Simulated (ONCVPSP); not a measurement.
**Pseudopotential generation for arsenic (As): ONCV, PBE, fully relativistic.**

ONCVPSP 4.0.1 input, shortened (lines: element, Z, core and valence counts, functional; n l f; lmax; l rc ep ncon nbas qcut; lloc lpopt rc5 dvloc0; l nproj debl; icmod fcfact rcfact), PBE, fully relativistic:

```
  As 33.00    6    2        4      upf
    1    0    2.00
    2    0    2.00
    2    1    6.00
    3    0    2.00
    3    1    6.00
    3    2   10.00
    4    0    2.00
    4    1    3.00
    2
    0    1.45    0.00    4    8    5.70
    1    1.95    0.00    4    7    4.40
    2    1.80    0.18    4    7    6.20
    4    5    0.90   -1.00
    0    3    2.30
    1    2    3.80
    2    2    2.80
    0    0.00    0.00
```

Open shells are filled in proportion to 2j + 1.

All-electron outer shells of the reference configuration (PBE, scalar-relativistic, ld1.x):

| shell | level (eV) | outermost node (bohr) | outermost maximum (bohr) |
| --- | --- | --- | --- |
| 3p | -133.68 | 0.22 | 0.52 |
| 3d | -40.65 | – | 0.47 |
| 4s | -14.49 | 0.73 | 1.61 |
| 4p | -5.19 | 0.78 | 2.00 |

Is a potential produced?

No. ONCVPSP 4.0.1 stopped with "ERROR pspot: first pseudo wave function has node, program will stop": the optimised pseudo-wave of the first projector has a node, so the radial equation cannot be inverted for a potential. It happened in the s channel.

Run time: the ONCVPSP run behind this lasted 0.27 s of wall time on one thread (processor not recorded).
